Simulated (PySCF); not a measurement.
Structure problem from calculated spectra and properties.

Formula: CH14OSSi5.

* Dipole: 1.58 D [PBE0/pcSseg-1]
* 1H NMR: chemical shifts (computed TMS as zero) by class: 5.51 (1 H), 5.50 (1 H), 5.28 (1 H), 5.05 (3 H), 4.90 (1 H), 4.73 (1 H), 3.56 (3 H), 0.62 (3 H) ppm [GIAO PBE0/pcSseg-1]
* 13C NMR: chemical shifts (computed TMS as zero) by class: -1.8 (1 C) ppm [GIAO PBE0/pcSseg-1]
* Rotational structure: rotational constants A, B, C: 2.607, 0.222, 0.210 GHz [GFN2-xTB]
* NMR, other nuclei: isotropic shieldings of nuclei other than C and H, by class: 349 (1 O), 375 (1 Si), 378 (1 Si), 389 (1 Si), 404 (1 Si), 464 (1 Si), 840 (1 S) ppm [GIAO PBE0/pcSseg-1]

Gas-phase values; electronic properties from PySCF, density fitting. Levels stand in brackets. One conformer (not necessarily the lowest) at the GFN2-xTB geometry, without solvent, vibrations or thermal averaging. NMR classes are plain means over equivalent atoms (diastereotopic ones count apart unless rotation or inversion swaps them), as if these changed places fast.

Question: What is the compound? Reason from the data.

Answer: Numbering: `[CH3:1][Si@H:2]([SiH2:3][O:4][SiH3:5])[S:6][SiH2:7][SiH3:8]`. Its formula, CH14OSSi5, gives 0 degrees of unsaturation, so no ring and no π bond. The one carbon: Si-methyl carbon [C1] (-1.8 ppm). Hydrogen classes from least to most shielded: 1 H on an oxygen-bound silicon, Si3 (5.51 ppm), 1 H on an oxygen-bound silicon, Si3 (5.50 ppm), 1 H on an SiH silicon, Si2 (5.28 ppm), 3 H on an oxygen-bound silicon, Si5 (5.05 ppm), 1 H on an SiH2 silicon, Si7 (4.90 ppm), 1 H on an SiH2 silicon, Si7 (4.73 ppm), 3 H on an SiH3 silicon, Si8 (3.56 ppm), 3 H on an Si-methyl carbon, C1 (0.62 ppm, a mean of values up to 0.7 ppm apart in this geometry). The other shieldings belong to: 349 ppm, siloxane oxygen [O4]; 375 ppm, SiH silicon [Si2]; 378 ppm, oxygen-bound silicon [Si3]; 389 ppm, oxygen-bound silicon [Si5]; 404 ppm, SiH2 silicon [Si7]; 464 ppm, SiH3 silicon [Si8]; 840 ppm, sulfur bonded to 2 Si [S6]. The optimised geometry has point group C1 and is an asymmetric top. Structure: `C[Si@H]([SiH2]O[SiH3])S[SiH2][SiH3]`. Computed isomers that give other values at the same levels: `C[SiH2][Si@H]([SiH2]O[SiH3])S[SiH3]` (13C chemical shifts (computed TMS as zero) by class: -10.2 (1 C) ppm). The assignments are read from this structure; whether some other isomer fits the data as well wasn't checked. The mirror image fits equally.

Shape of the structure used: `[CH3:1][Si@H:2]([SiH2:3][O:4][SiH3:5])[S:6][SiH2:7][SiH3:8]`: C1–Si2–Si3–O4 62°, Si2–Si3–O4–Si5 178°, C1–Si2–S6–Si7 -50°, Si2–S6–Si7–Si8 -163°.

Run times: of two timed runs behind this (PBE0/pcSseg-1 NMR shielding; inputs of 22 atoms), the shorter took 48 s of wall time and the longer 1.9 min, on one thread of Arm Neoverse N1 or Arm Neoverse V2. The hosts were shared with other jobs.
